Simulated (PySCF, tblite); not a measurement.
Isomers of C6H4NOS (doublet state), one GFN2-xTB conformer each. Single-point energies are computed at B3LYP/pcH-1 (PySCF, gas phase, no added dispersion term), electronic only. GFN2-xTB treats the open shell by occupation alone, and not every SCF solution was tested for stability.

```
                          SMILES  GFN2-xTB relative energy (kcal/mol)
          CC1=[C]OC(=S)[C@H]1C#N                                 27.6
C#C[C@@H]1[CH][C@@H](C#N)[S@]1=O                                 64.0
       [CH2]C1=COC(=S)[C@@H]1C#N                                  0.0
```

Conformers: `[CH:1]#[C:2][C@@H:3]1[CH:4][C@@H:5]([C:6]#[N:7])[S@:8]1=[O:9]` (doublet state) with C2–C3–C4–C5 -147°, C3–C4–C5–C6 -82°, C4–C5–S8–O9 -127°, C2–C3–S8–C5 142°; `[CH2:1][C:2]1=[CH:3][O:4][C:5](=[S:6])[C@@H:7]1[C:8]#[N:9]` (doublet state) with H–C1–C2–C3 179° and 0°.

What does B3LYP/pcH-1 give for the same structures?

```csv
SMILES,B3LYP/pcH-1 E (Eh),B3LYP/pcH-1 (kcal/mol),GFN2-xTB (kcal/mol),point group
[CH2]C1=COC(=S)[C@@H]1C#N,-759.13265,0.0,0.0,C1
CC1=[C]OC(=S)[C@H]1C#N,-759.08025,32.9,27.6,C1
C#C[C@@H]1[CH][C@@H](C#N)[S@]1=O,-759.00714,78.8,64.0,C1
```

Both levels put the same isomer lowest; measured from each level's own lowest isomer, the values differ by up to 14.8 kcal/mol (C#C[C@@H]1[CH][C@@H](C#N)[S@]1=O: 64.0 against 78.8). As drawn, the highest has a four-membered ring, which the lowest lacks.

What happens when harmonic zero-point energies from GFN2-xTB frequencies are added?

```tsv
SMILES	ZPE (kcal/mol)	electronic (kcal/mol)	with ZPE (kcal/mol)
[CH2]C1=COC(=S)[C@@H]1C#N	51.7	0.0	0.0
CC1=[C]OC(=S)[C@H]1C#N	51.9	32.9	33.1
C#C[C@@H]1[CH][C@@H](C#N)[S@]1=O	49.3	78.8	76.4
```

The zero-point energies span 2.6 kcal/mol. The order is unchanged.

Wall-clock times with 13 atoms in the input: PySCF (3 runs), 91 s to 2.4 min each. They ran on one thread of Arm Neoverse N1 or Arm Neoverse V2. The hosts were shared with other jobs, which can slow a run.
